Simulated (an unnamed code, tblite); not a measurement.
Cost and result up the ladder for S-phenylthianthrenium hydroxide (C18H14OS2) (35 atoms). Total charge 0; singlet. Geometry: PBE-D4/def2-SVP.

```xyz
35

O    -1.123   -2.676    0.669
H    -2.006   -2.686    1.094
C     2.712   -2.246   -2.189
C     2.775   -1.105   -1.373
C     1.631   -0.660   -0.694
C     0.436   -1.380   -0.831
S    -1.080   -0.831   -0.007
C    -0.985    0.971   -0.799
C    -0.467    1.220   -2.082
C    -0.765    2.415   -2.757
C    -1.586    3.381   -2.154
C    -2.109    3.150   -0.875
C    -1.817    1.942   -0.215
S    -2.578    1.653    1.379
C    -1.253    0.821    2.217
C    -0.914    1.216    3.528
C     0.095    0.546    4.227
C     0.778   -0.526    3.623
C     0.444   -0.936    2.329
C    -0.564   -0.255    1.626
C     0.362   -2.534   -1.623
C     1.507   -2.955   -2.314
H     3.610   -2.587   -2.726
H     3.719   -0.552   -1.263
H     1.665    0.244   -0.069
H     0.168    0.470   -2.576
H    -0.351    2.590   -3.762
H    -1.817    4.321   -2.678
H    -2.739    3.904   -0.378
H    -1.452    2.061    3.982
H     0.352    0.862    5.249
H     1.565   -1.062    4.174
H     0.906   -1.819    1.869
H    -0.576   -3.102   -1.653
H     1.458   -3.855   -2.946
```

The unnamed code on 2 threads of AMD EPYC 7R13 on a shared host and a share (18 GiB) of an NVIDIA H100 80GB HBM3; xTB runs through tblite. Times are rough, summed over both states, and most runs start from the orbitals of an earlier one. PBE0-D4/def2-TZVP serves as the yardstick here, not as an exact answer. The other state is a doublet.

The xTB rows come from tblite. Single mean-field runs in def2-TZVP are fitted with def2-universal-jkfit.

Raw xTB energies of ions are shifted by several eV.

```
                            level  functions  vertical IE (eV)  difference from PBE0-D4/def2-TZVP (eV)
                PBE0-D4/def2-TZVP        747              7.38                                    0.00
revPBE-D4/def2-TZVP (with forces)        747              7.16                                   -0.22
                         GFN2-xTB        108             12.00                                    4.62
                         GFN1-xTB        122             13.08                                    5.70
                 PBE-D4/def2-TZVP        747              7.15                                   -0.23
```

Question: Estimate how long each takes.

Answer: revPBE-D4/def2-TZVP (with forces) 24 s; PBE-D4/def2-TZVP 25 s; PBE0-D4/def2-TZVP 27 s. On shared hardware such times vary by a factor of up to 3.
